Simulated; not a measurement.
Reactions of `O=C([SeH])O[SiH3]`.

Program: an electronic-structure code. Geometries: PBE0-D4/def2-TZVP. ΔE: electronic, gas phase. CCSD(T)/CBS adds triple-zeta CCSD(T) − MP2 to the extrapolated MP2 energy (def2 sets, frozen cores). This one scheme is used for every species. Double bonds are as drawn, so ΔE can hold a change between cis and trans. Functionals use def2-TZVPP. B3LYP here is the variant with VWN-RPA as its local correlation; programs differ in this. def2 core potentials past Kr. For Mg, Sc, Se, Sn outer-core shells are correlated without core-valence functions, which leaves a few kJ/mol of doubt a bond. Scalar relativity is left out up to krypton. One conformer a species, not always the lowest.

| reaction | CCSD(T)/CBS(def2) (kJ/mol) |
| --- | --- |
| `O=C([SeH])O[SiH3]` + `[CH3][SnH3]` → `[CH3][SnH2][SeH]` + `O=CO[SiH3]` | ? |
| `O=C([SeH])O[SiH3]` + H₂O → `O=C(O)O[SiH3]` + H₂Se | -22 |
| `O=C([SeH])O[SiH3]` + `CO[SiH](O)Cl` → `CO[SiH](Cl)O[SiH3]` + `O=C(O)[SeH]` | -23 |
| `O=C([SeH])O[SiH3]` → `O=C(O)[SeH]` + `[SiH2]` | 317 |
| `O=C([SeH])O[SiH3]` + `C/C=C\F` → `C/C=C(\F)[SeH]` + `O=CO[SiH3]` | ? |
| `O=C([SeH])O[SiH3]` + `C=CCN` → `C=C([SeH])CN` + `O=CO[SiH3]` | -2 |
| `O=C([SeH])O[SiH3]` + `[OH][Sc]([Cl])[Cl]` → `[SiH3][O][Sc]([Cl])[Cl]` + `O=C(O)[SeH]` | -29 |
| `O=C([SeH])O[SiH3]` + `[OH][Mg][F]` → `[F][Mg][O][SiH3]` + `O=C(O)[SeH]` | -41 |

Task: Fill in the missing values. (An estimate is asked.)

Result: Computed: `O=C([SeH])O[SiH3]` + `[CH3][SnH3]` → `[CH3][SnH2][SeH]` + `O=CO[SiH3]`: -113.3 kJ/mol; `O=C([SeH])O[SiH3]` + `C/C=C\F` → `C/C=C(\F)[SeH]` + `O=CO[SiH3]`: +19.3 kJ/mol.

Largest T1 diagnostic: 0.016, for `O=CO[SiH3]`.

Wall times of runs on species here (3 to 13 atoms): PBE0-D4/def2-TZVPP single point (19 runs), 0.2 to 11 s each on 2 to 4 threads, plus one NVIDIA H100 GPU for one of the runs; PBE0-D4/def2-TZVP vibrational analysis (13 runs), 0.8 s to 2.9 min each on 2 to 4 threads. They ran on various AMD EPYC, Arm Neoverse and Intel Xeon processors (where recorded). Some hosts and some GPUs were shared, so the times are rough. The program was a development build.
